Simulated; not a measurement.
All-electron atom: the radium ion Ra2+ in [Xe] 4f14 5d10 6s1 6p6 7p1 (not the ground configuration). All-electron calculation, scalar-relativistic Kohn-Sham, BLYP, spin-polarised, spherical densities, point nucleus; open shells are filled with parallel spins first (spin-orbit coupling, left out, can overturn this in heavy ions). Program: a radial shooting solver on a logarithmic mesh with Libxc functionals.

Unscreened Slater integrals over Kohn-Sham orbitals (cm^-1). They are taken over the spin-up orbitals.

\begin{tabular}{lr}
integral & value \\ \hline
F0(7p,7p) & 42584 \\
F2(7p,7p) & 23749 \\
F0(7p,6p) & 52582 \\
F2(7p,6p) & 15008 \\
G0(7p,6p) & 2774.5 \\
G2(7p,6p) & 3944.1 \\
F0(7p,6s) & 53770 \\
G1(7p,6s) & 5083.9 \\
F0(7p,5d) & 55825 \\
F2(7p,5d) & 7795.7 \\
G1(7p,5d) & 1785.7 \\
G3(7p,5d) & 1805.3 \\
F0(6p,6p) & 99211 \\
F2(6p,6p) & 54447 \\
F0(6p,6s) & 107840 \\
G1(6p,6s) & 67903 \\
F0(6p,5d) & 120640 \\
F2(6p,5d) & 40814 \\
G1(6p,5d) & 13153 \\
G3(6p,5d) & 12257 \\
F0(6s,6s) & 120460 \\
F0(6s,5d) & 141450 \\
G2(6s,5d) & 26236 \\
F0(5d,5d) & 198820 \\
F2(5d,5d) & 105380 \\
F4(5d,5d) & 71447 \\
\end{tabular}

Derived for the open shells (J is the average intra-shell exchange parameter used in DFT+U). 7p: J = F2/5 = 4750 cm^-1.

Cost: the calculation behind this took 0.3 s on one thread (processor not recorded).
